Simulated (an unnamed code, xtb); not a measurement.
## CHGeLiZn: which of two structures lies lower

We compare I, a singlet given by its coordinates, with II, a singlet given by its coordinates. Both are isolated molecules in the gas phase, relaxed with PBE0-D3(BJ)/pcseg-1.

I (Å):

```xyz
5

C    -2.8520   -1.3022   -1.3163
Ge   -2.7752   -1.9098    0.3307
Li   -4.7060   -1.0465   -1.7857
Zn   -1.5559   -0.8821   -2.6210
H    -0.4924   -0.5362   -3.6945
```

Close contacts (Å): C1–Ge2 1.76, C1–Li3 1.93, C1–Zn4 1.89, Ge2–Li3 2.99, Zn4–H5 1.55.

II (Å):

```xyz
5

C    -2.9576   -0.8397   -2.3641
Ge   -2.4269   -1.8950   -3.6439
Li   -2.9147   -2.3456   -0.9627
Zn   -0.8481   -0.5356   -0.2259
H    -3.3615    0.0525   -1.8790
```

Close contacts (Å): C1–Ge2 1.74, C1–Li3 2.06, Ge2–Li3 2.76, Li3–Zn4 2.84, C1–H5 1.09.

Quicker runs give these differences E(II) − E(I): GFN2-xTB −55.6 kJ/mol; HF/STO-3G −147.9 kJ/mol (at GFN2-xTB geometries); r2SCAN-D4/def2-SVP +44.3 kJ/mol (at GFN2-xTB geometries).

Q: Which of the two would you expect CCSD(T)/def2-TZVP electronic energies to favour?

A: Structure I; the calculation gives E(II) − E(I) = +16.0 kJ/mol.

How the difference moves with the method:

| level | geometry | E(II) − E(I) (kJ/mol) | departure from the last row (kJ/mol) | job, with rough time for the two |
| --- | --- | --- | --- | --- |
| GFN2-xTB | GFN2-xTB | −55.6 | −71.5 | optimisation |
| HF/STO-3G | GFN2-xTB | −147.9 | −163.8 | single point, 28 s |
| r2SCAN-D4/def2-SVP | GFN2-xTB | +44.3 | +28.3 | single point, 13 s |
| PBE0-D3(BJ)/pcseg-1 | PBE0-D3(BJ)/pcseg-1 | +17.8 | +1.8 | optimisation, 3.2 min |
| HF/def2-TZVP | PBE0-D3(BJ)/pcseg-1 | +8.8 | −7.2 | part of the CCSD(T) run |
| MP2/def2-TZVP | PBE0-D3(BJ)/pcseg-1 | +40.2 | +24.3 | part of the CCSD(T) run |
| CCSD(T)/def2-TZVP | PBE0-D3(BJ)/pcseg-1 | +16.0 |  | single point, 6.6 min |

GFN2-xTB, HF/STO-3G put the two in the other order. The largest departure from CCSD(T)/def2-TZVP is that of HF/STO-3G, 163.8 kJ/mol.

With harmonic frequencies from PBE0-D3(BJ)/pcseg-1 (ideal gas, rigid rotor, one conformer each, 298.15 K, 1 atm): on the last row, ΔE + ΔZPE = +22.1 kJ/mol. A mode under 50 cm⁻¹ makes harmonic enthalpies and free energies unreliable, so none is given.

The correlated steps freeze 15 core orbitals; the filled d shell of Ge is correlated; the last core shell of Li and Zn is correlated, in a basis made for valence electrons. Programs: unnamed code, xtb 6.7.1; the last row on 1 thread of Intel(R) Xeon(R) Processor @ 2.50GHz (Skylake/Cascade Lake) on a shared host.
